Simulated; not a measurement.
Species: Er IV. Configuration: [Kr] 4d10 4f11 5s2 5p5 6s1 (not the ground configuration). Method: scalar-relativistic Kohn-Sham, revPBE, spin-unpolarised, spherical densities, point nucleus; computed with a radial shooting solver on a logarithmic mesh with Libxc functionals.

Local quantities along the radius. ELF = 1/(1 + alpha^2) is the electron localisation function; alpha = (tau - tau_W)/tau_unif compares the Pauli kinetic energy density with that of the uniform gas; -r V(r) is the screened charge that the Kohn-Sham potential presents (atomic units); r v_xc is r times the local exchange-correlation potential (hartree bohr). tau is taken from the large components.

| r (bohr) | ELF | alpha | -r V(r) | r v_xc |
|---|---|---|---|---|
| 0.00135 | 0.999 | 0.02472 | 67.51 | -0.1425 |
| 0.001815 | 0.999 | 0.02675 | 67.32 | -0.1657 |
| 0.002441 | 0.999 | 0.03017 | 67.06 | -0.1967 |
| 0.003308 | 0.999 | 0.03606 | 66.71 | -0.2370 |
| 0.004447 | 0.998 | 0.04590 | 66.25 | -0.2844 |
| 0.005979 | 0.996 | 0.06356 | 65.64 | -0.3385 |
| 0.008103 | 0.990 | 0.09922 | 64.83 | -0.3977 |
| 0.01089 | 0.970 | 0.1746 | 63.79 | -0.4527 |
| 0.01465 | 0.890 | 0.3524 | 62.47 | -0.4964 |
| 0.01985 | 0.623 | 0.7778 | 60.74 | -0.5227 |
| 0.02669 | 0.353 | 1.353 | 58.64 | -0.5394 |
| 0.03588 | 0.390 | 1.252 | 56.08 | -0.6159 |
| 0.04863 | 0.651 | 0.7314 | 52.94 | -0.7746 |
| 0.06538 | 0.739 | 0.5944 | 49.27 | -0.8861 |
| 0.0879 | 0.520 | 0.9600 | 44.99 | -0.8994 |
| 0.1191 | 0.350 | 1.364 | 40.06 | -0.9201 |
| 0.1602 | 0.632 | 0.7626 | 34.94 | -1.142 |
| 0.2153 | 0.711 | 0.6369 | 29.56 | -1.222 |
| 0.2919 | 0.289 | 1.567 | 23.94 | -1.041 |
| 0.3924 | 0.454 | 1.096 | 18.77 | -1.215 |
| 0.5276 | 0.715 | 0.6308 | 13.96 | -1.415 |
| 0.715 | 0.508 | 0.9840 | 9.966 | -1.282 |
| 0.9613 | 0.336 | 1.405 | 7.270 | -1.120 |
| 1.292 | 0.508 | 0.9843 | 5.601 | -1.105 |
| 1.752 | 0.395 | 1.238 | 4.497 | -0.9020 |
| 2.355 | 0.106 | 2.907 | 3.874 | -0.6545 |
| 3.166 | 0.226 | 1.853 | 3.619 | -0.5579 |
| 4.291 | 0.792 | 0.5129 | 3.434 | -0.4260 |
| 5.769 | 0.954 | 0.2198 | 3.342 | -0.3414 |
| 7.756 | 0.949 | 0.2329 | 3.109 | -0.1087 |

On this mesh the ELF has minima near r = 0.031, 0.12, 0.34, 0.96, 2.4 bohr, which separate the shells, and maxima near 0.065 (0.74), 0.19 (0.73), 0.53 (0.72), 1.5 (0.52).

The calculation behind this took 0.14 s (wall time) on one thread (processor not recorded).
